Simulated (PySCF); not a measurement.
C₂H₄N, charge +1. Atoms are numbered in the order given.

```xyz
7

C      0.0000     0.0000    -1.2657
C      0.0000     0.0000     0.1622
N      0.0000     0.0000     1.3117
H      0.9015     0.5205    -1.6293
H     -0.9015     0.5205    -1.6293
H      0.0000    -1.0410    -1.6293
H      0.0000     0.0000     2.3277
```
Charge +1, spin multiplicity 1.

Coordinates come from a PBE-D3(BJ)/def2-TZVP optimisation. The isomer is the one that the SMILES or the coordinates give; other isomers of the formula were not compared.

Level of theory: PySCF with PBE0/def2-TZVPD.

Mulliken values depend strongly on the basis, most of all with diffuse functions as here. Atomic charges (e):

```json
[
 {"atom": "C1", "meta-Löwdin": "(withheld)", "Mulliken": "-0.32", "IAO": "-0.48"},
 {"atom": "C2", "meta-Löwdin": "(withheld)", "Mulliken": "-0.09", "IAO": "0.44"},
 {"atom": "N3", "meta-Löwdin": "-0.07", "Mulliken": "0.25", "IAO": "-0.13"},
 {"atom": "H4", "meta-Löwdin": "0.22", "Mulliken": "0.28", "IAO": "0.25"},
 {"atom": "H5", "meta-Löwdin": "0.22", "Mulliken": "0.28", "IAO": "0.25"},
 {"atom": "H6", "meta-Löwdin": "0.22", "Mulliken": "0.28", "IAO": "0.25"},
 {"atom": "H7", "meta-Löwdin": "(withheld)", "Mulliken": "0.31", "IAO": "0.41"}
]
```

### Question
Complete the blanks. (Estimate from the structure and the level; the computed values follow.)

### Answer

- C1, meta-Löwdin: -0.37
- C2, meta-Löwdin: 0.41
- H7, meta-Löwdin: 0.37
